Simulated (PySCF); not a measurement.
## Ra(NH2)2 at several levels of theory

Computed with PySCF 2.14.0 (density fitting, no spin-orbit coupling) at the geometry relaxed with PBE0:

```xyz
7
Ra(NH2)2 (singlet)
Ra    0.0000    0.0000   -0.2438
N     1.9708    0.1509    1.2755
H     1.9118    0.1592    2.2975
H     2.9761    0.2069    1.0962
N    -1.9708   -0.1509    1.2755
H    -1.9118   -0.1592    2.2975
H    -2.9761   -0.2069    1.0962
```

```
 level                                         basis    state  HOMO (eV)  gap (eV)  charge on Ra1 (e)  dipole about the centre of mass (D)  largest force component (eV/Å)
  PBE0  Ra CRENBL with ECP78, N def2-SVP, H def2-SVP  singlet      -4.70      3.41               0.98                                 5.88                            0.01
revPBE                                      the same  singlet      -3.48      1.68               0.85                                 5.44                            0.43
 M06-L                                      the same  singlet      -3.33      2.27               1.07                                 5.98                            0.11
```

Charges are Mulliken's, which hang on the basis. The relaxation used the grid (50, 194), these runs (75, 302) or, all-electron (x2c bases, spin-free X2C Hamiltonian), (99, 590).

Problem. What does PBE0 with Ra CRENBL with ECP78, N def2-TZVP, H def2-TZVP give here?

Solution. state singlet, HOMO (eV) -4.92, gap (eV) 3.60, charge on Ra1 (e) 1.33, dipole about the centre of mass (D) 6.42, largest force component (eV/Å) 0.41. Time: 7 s on 2 threads of Arm Neoverse V1, on a shared host, from free ions and atoms.

In the first row's basis the gap widens with exact exchange: 1.7 to 2.3 eV for revPBE, M06-L (none); 3.4 eV for PBE0 (a fixed share).
